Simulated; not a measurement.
Basis-set extrapolation for `[SiH3][CH2][AlH][Cl]` (PBE0-D4/def2-TZVP geometry, frozen core, the Gaussian-basis code of the program). Multiplicity 1, RHF reference.

```
                       def2-TZVPP    def2-QZVPP
                 HF  -1031.838832  -1031.869695
    MP2 correlation     -0.570828     -0.616998
CCSD(T) correlation     -0.653581       not run
```

Energies in hartree. Use E(X) = E(∞) + A·exp(−7.88·√X) for Hartree–Fock and E(X) = E(∞) + B·X^(−2.97) for correlation, with X = 3 and 4, and add CCSD(T) minus MP2 of the smaller set to the MP2 limit.

**Question.** What is the CCSD(T) energy at the basis-set limit?

**Answer.** HF limit: -1031.869695 + (-0.030863) × 0.13774 = -1031.87395. MP2 limit: -0.616998 + (-0.046170) × 0.74074 = -0.65120. Higher-order term: -0.653581 − (-0.570828) = -0.08275. Total: -1032.60790 hartree, 303.2 kJ/mol below CCSD(T)/def2-TZVPP.

Wall times of runs on this molecule (10 atoms): PBE0-D4/def2-TZVPP single point, 8.5 s; CCSD(T)/def2-TZVPP single point, 6.2 min. They ran on 2 threads of Intel Xeon Platinum 8259CL. The hosts were shared, so the times are rough. The program was a development build.
